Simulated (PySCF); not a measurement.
Job file and geometry (Å, from GFN2-xTB) of an NMR shielding run on SMILES C#C[Si@H](NC)C(=C)Br, C5H8BrNSi, PySCF 2.14.0, density-fitted response routines, GIAO PBE0/pcSseg-1 NMR shielding, non-relativistic, gas phase; density fitting, a coarse starting grid and PySCF grid level 2 are the driver's defaults:

```
$ OMP_NUM_THREADS=1 python probes_run.py task.json out

{"job": {"kind": "nmr", "xc": "PBE0", "basis": "pcSseg-1"}, "charge": 0, "multiplicity": 1}
C      2.953029    -1.631877    -0.928809
C      1.954245    -1.198911    -0.420764
Si     0.469106    -0.479119     0.412166
N     -0.864100    -0.947073    -0.564925
C     -2.231849    -0.552603    -0.319688
C      0.601389     1.411825     0.308443
C      0.071156     2.204017    -0.605073
Br     1.688254     2.189191     1.694113
H      3.819572    -2.019681    -1.382312
H      0.446865    -0.846119     1.835831
H     -0.811172    -1.856723    -0.997164
H     -2.792393    -0.546869    -1.256865
H     -2.741155    -1.221880     0.382089
H     -2.243063     0.451816     0.097810
H      0.205124     3.274423    -0.618933
H     -0.532608     1.778527    -1.389226
```

**Question.** Write the output of this run.

**Answer.** 
```
coarse grid: 64544 points
cycle   1  E = -3112.5753507700  dE = -3.542e-01  |g| = 8.440e-01  |ddm| = 3.864e+00
cycle   2  E = -3112.5527003682  dE =  2.265e-02  |g| = 6.948e-01  |ddm| = 1.080e+00
cycle   3  E = -3112.6303169828  dE = -7.762e-02  |g| = 2.528e-01  |ddm| = 7.856e-01
cycle   4  E = -3112.6443690981  dE = -1.405e-02  |g| = 7.656e-02  |ddm| = 2.535e-01
cycle   5  E = -3112.6455907393  dE = -1.222e-03  |g| = 2.874e-02  |ddm| = 6.807e-02
cycle   6  E = -3112.6457830032  dE = -1.923e-04  |g| = 7.846e-03  |ddm| = 2.482e-02
cycle   7  E = -3112.6457969339  dE = -1.393e-05  |g| = 2.650e-03  |ddm| = 7.368e-03
cycle   8  E = -3112.6457985880  dE = -1.654e-06  |g| = 7.341e-04  |ddm| = 2.772e-03
final grid: 135008 points
cycle   9  E = -3112.6458095226  dE =  1.833e-07  |g| = 1.156e-03  |ddm| = 2.210e-03
cycle  10  E = -3112.6458086573  dE =  8.653e-07  |g| = 2.162e-03  |ddm| = 2.768e-03
cycle  11  E = -3112.6458098519  dE = -1.195e-06  |g| = 2.752e-04  |ddm| = 1.795e-03
cycle  12  E = -3112.6458098702  dE = -1.827e-08  |g| = 5.834e-05  |ddm| = 2.184e-04
cycle  13  E = -3112.6458098710  dE = -8.599e-10  |g| = 6.874e-06  |ddm| = 4.427e-05
converged SCF energy = -3112.6458098710

GIAO shielding tensors (ppm)
atom      isotropic    diamagn.    paramagn.     s11        s22        s33       span
  0 C       85.632     260.754    -175.122     -0.973      4.708    253.162    254.135
  1 C       98.562     259.644    -161.081      1.866      4.745    289.076    287.210
  2 Si     397.471     880.626    -483.155    350.567    400.726    441.120     90.553
  3 N      241.964     322.978     -81.013    210.553    242.859    272.481     61.928
  4 C      156.510     242.337     -85.827    132.908    149.350    187.273     54.365
  5 C       34.932     260.430    -225.497    -68.737     52.622    120.913    189.650
  6 C       46.665     252.677    -206.012    -75.163     62.960    152.198    227.361
  7 Br    2006.908    3121.298   -1114.390   1408.119   1774.047   2838.558   1430.439
  8 H       29.940      33.156      -3.216     24.530     24.873     40.417     15.887
  9 H       26.610      28.241      -1.632     22.923     26.242     30.664      7.741
 10 H       31.352      32.416      -1.064     21.619     30.748     41.688     20.069
 11 H       28.859      27.761       1.098     23.930     26.339     36.306     12.376
 12 H       28.861      27.347       1.514     23.399     26.593     36.592     13.193
 13 H       29.067      29.830      -0.763     24.063     29.606     33.532      9.469
 14 H       24.952      29.189      -4.237     21.259     22.976     30.622      9.363
 15 H       25.123      32.329      -7.205     21.944     23.629     29.797      7.854
```

Relativistic effects, spin–orbit coupling among them, are left out; they matter for Br and for the light atoms bonded to it.

Size and cost of the density-fitted run: 207 basis functions, 73 s wall time on 1 thread of an Arm Neoverse N1, shared host; peak memory 0.86 GiB.
